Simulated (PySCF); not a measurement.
PySCF input (BP86/def2-TZVPD):

```python
from pyscf import gto, scf, dft

mol = gto.M(
    atom='''
    Rb   -0.00000000   -0.00000000   -2.26731938
    I     0.00000000    0.00000000    1.58284561
    ''',
    basis='def2-tzvpd',
    ecp='def2-tzvp',
    charge=1,
    spin=1,
    symmetry='C2v',
    verbose=4,
)

mf = dft.UKS(mol, xc='bp86').density_fit(auxbasis='def2-universal-jkfit')
mf.grids.level = 3
mf.conv_tol = 1e-9
mf.max_cycle = 100
mf.max_memory = 1500
mf.kernel()
if not mf.converged:
    mf = mf.newton()
    mf.kernel(mf.make_rdm1())
mf.analyze()
```

End of the output:

```
Extra cycle  E= -321.783876153114  delta_E= -1.43e-11  |g|= 1.77e-06  |ddm|= 8.51e-06
converged SCF energy = -321.783876153114  <S^2> = 0.75210842  2S+1 = 2.0021073
**** SCF Summaries ****
Total Energy =                        -321.783876153114363
Nuclear Repulsion Energy =              30.924615637575577
One-electron Energy =                 -613.781853107403549
Two-electron Energy =                  261.073361316713601
Two-electron Coulomb Energy =          287.020790548277205
DFT Exchange-Correlation Energy =      -25.947429231563596
HOMO-LUMO gap [eV] =                     0.102942662837453
Wave-function symmetry = B2
alpha occupancy for each irrep:     A1   A2   B1   B2
                                     8    1    4    4
beta  occupancy for each irrep:     A1   A2   B1   B2
                                     8    1    4    3
**** MO energy ****
alpha MO #1 (A1 #1), energy= -6.78321776013101 occ= 1
alpha MO #2 (B2 #1), energy= -4.85529897893485 occ= 1
alpha MO #3 (A1 #2), energy= -4.83697537837155 occ= 1
alpha MO #4 (B1 #1), energy= -4.83571361106652 occ= 1
alpha MO #5 (A1 #3), energy= -1.99131088398931 occ= 1
alpha MO #6 (B2 #2), energy= -1.98655612959828 occ= 1
alpha MO #7 (A2 #1), energy= -1.98543942522178 occ= 1
alpha MO #8 (B1 #2), energy= -1.97019240975821 occ= 1
alpha MO #9 (A1 #4), energy= -1.97017719207264 occ= 1
alpha MO #10 (A1 #5), energy= -1.38346052152956 occ= 1
alpha MO #11 (A1 #6), energy= -0.79983288162762 occ= 1
alpha MO #12 (B2 #3), energy= -0.7844575591926 occ= 1
alpha MO #13 (B1 #3), energy= -0.784164712239131 occ= 1
alpha MO #14 (A1 #7), energy= -0.781987429791899 occ= 1
alpha MO #15 (B2 #4), energy= -0.438300260095487 occ= 1
alpha MO #16 (A1 #8), energy= -0.408722203384047 occ= 1
alpha MO #17 (B1 #4), energy= -0.398823507006749 occ= 1
alpha MO #18 (A1 #9), energy= -0.200976702863866 occ= 0
alpha MO #19 (A1 #10), energy= -0.129475120586819 occ= 0
alpha MO #20 (B2 #5), energy= -0.129356648770858 occ= 0
alpha MO #21 (B1 #5), energy= -0.126179959413482 occ= 0
alpha MO #22 (B2 #6), energy= -0.102909776236722 occ= 0
alpha MO #23 (B1 #6), energy= -0.100068812724621 occ= 0
alpha MO #24 (A1 #11), energy= -0.0963937410627765 occ= 0
alpha MO #25 (A2 #2), energy= -0.0961285871158903 occ= 0
alpha MO #26 (A1 #12), energy= -0.0949274982323367 occ= 0
alpha MO #27 (A1 #13), energy= -0.0844775429387132 occ= 0
alpha MO #28 (B2 #7), energy= -0.0691789757920294 occ= 0
alpha MO #29 (B1 #7), energy= -0.0643880275879418 occ= 0
alpha MO #30 (A1 #14), energy= -0.054007812090181 occ= 0
alpha MO #31 (A2 #3), energy= -0.0510937323846048 occ= 0
alpha MO #32 (A1 #15), energy= -0.0508547247510906 occ= 0
alpha MO #33 (A1 #16), energy= -0.0469554930903912 occ= 0
alpha MO #34 (A1 #17), energy= -0.0423477632169891 occ= 0
alpha MO #35 (A2 #4), energy= -0.0393151331329542 occ= 0
alpha MO #36 (A1 #18), energy= -0.039051322966008 occ= 0
alpha MO #37 (B2 #8), energy= -0.0388245787860857 occ= 0
alpha MO #38 (B1 #8), energy= -0.0382564225596562 occ= 0
alpha MO #39 (B2 #9), energy= -0.0283482846455652 occ= 0
alpha MO #40 (B1 #9), energy= -0.0268435704835639 occ= 0
alpha MO #41 (A1 #19), energy= -0.00654736341819451 occ= 0
alpha MO #42 (B2 #10), energy= -0.0021677168580263 occ= 0
alpha MO #43 (B1 #10), energy= 0.00710454092478585 occ= 0
alpha MO #44 (A1 #20), energy= 0.0407353235941459 occ= 0
alpha MO #45 (A1 #21), energy= 0.115183529404664 occ= 0
alpha MO #46 (B2 #11), energy= 0.117330944168902 occ= 0
alpha MO #47 (B1 #11), energy= 0.127604190851522 occ= 0
alpha MO #48 (A2 #5), energy= 0.133767156098977 occ= 0
alpha MO #49 (A1 #22), energy= 0.133768128924086 occ= 0
alpha MO #50 (B2 #12), energy= 0.137074204264591 occ= 0
alpha MO #51 (B1 #12), energy= 0.139553992186521 occ= 0
alpha MO #52 (A1 #23), energy= 0.184948755597876 occ= 0
alpha MO #53 (A2 #6), energy= 0.186484716271925 occ= 0
alpha MO #54 (A1 #24), energy= 0.212975107328953 occ= 0
alpha MO #55 (B2 #13), energy= 0.216259501107698 occ= 0
alpha MO #56 (B1 #13), energy= 0.231586297062206 occ= 0
alpha MO #57 (A1 #25), energy= 0.257778593837466 occ= 0
alpha MO #58 (B2 #14), energy= 0.354500995631279 occ= 0
alpha MO #59 (B1 #14), energy= 0.355311578020434 occ= 0
alpha MO #60 (A1 #26), energy= 0.373724160695752 occ= 0
alpha MO #61 (A1 #27), energy= 0.445495792359492 occ= 0
alpha MO #62 (A1 #28), energy= 0.496082195187286 occ= 0
alpha MO #63 (B2 #15), energy= 0.610664390282638 occ= 0
alpha MO #64 (B1 #15), energy= 0.615896593733441 occ= 0
alpha MO #65 (A1 #29), energy= 0.617960905960619 occ= 0
alpha MO #66 (A2 #7), energy= 0.627362531720037 occ= 0
alpha MO #67 (B2 #16), energy= 0.628641783660447 occ= 0
alpha MO #68 (B1 #16), energy= 0.652088338839421 occ= 0
alpha MO #69 (A1 #30), energy= 0.661475034232822 occ= 0
alpha MO #70 (B2 #17), energy= 0.984359788811269 occ= 0
alpha MO #71 (B1 #17), energy= 1.01316001578973 occ= 0
alpha MO #72 (A1 #31), energy= 1.09466224110459 occ= 0
alpha MO #73 (A1 #32), energy= 1.24381823629899 occ= 0
alpha MO #74 (A2 #8), energy= 1.24643719475213 occ= 0
alpha MO #75 (B2 #18), energy= 1.26487184608758 occ= 0
alpha MO #76 (B1 #18), energy= 1.28928193779447 occ= 0
alpha MO #77 (A1 #33), energy= 1.30194349318958 occ= 0
alpha MO #78 (B2 #19), energy= 2.7500776624046 occ= 0
alpha MO #79 (B1 #19), energy= 2.753373496659 occ= 0
alpha MO #80 (A1 #34), energy= 2.7534674026866 occ= 0
alpha MO #81 (A2 #9), energy= 2.76082302958354 occ= 0
alpha MO #82 (B2 #20), energy= 2.76162815662777 occ= 0
alpha MO #83 (B1 #20), energy= 2.7760529775591 occ= 0
alpha MO #84 (A1 #35), energy= 2.77838554402309 occ= 0
alpha MO #85 (A1 #36), energy= 3.96190459776862 occ= 0
alpha MO #86 (A1 #37), energy= 12.6493811965848 occ= 0
alpha MO #87 (B2 #21), energy= 34.2253366370517 occ= 0
alpha MO #88 (B1 #21), energy= 34.2358208156106 occ= 0
alpha MO #89 (A1 #38), energy= 34.298740305293 occ= 0
alpha MO #90 (A1 #39), energy= 39.3481021551376 occ= 0
alpha MO #91 (A1 #40), energy= 42.3923221786577 occ= 0
alpha MO #92 (A1 #41), energy= 118.441689650383 occ= 0
beta  MO #1 (A1 #1), energy= -6.78054887467061 occ= 1
beta  MO #2 (B2 #1), energy= -4.84933536008144 occ= 1
beta  MO #3 (A1 #2), energy= -4.8358837953411 occ= 1
beta  MO #4 (B1 #1), energy= -4.83463157837301 occ= 1
beta  MO #5 (A1 #3), energy= -1.98322453490375 occ= 1
beta  MO #6 (B2 #2), energy= -1.98055207814473 occ= 1
beta  MO #7 (A2 #1), energy= -1.97948519136146 occ= 1
beta  MO #8 (B1 #2), energy= -1.9694894232575 occ= 1
beta  MO #9 (A1 #4), energy= -1.96946437990643 occ= 1
beta  MO #10 (A1 #5), energy= -1.38347023451187 occ= 1
[...]
```
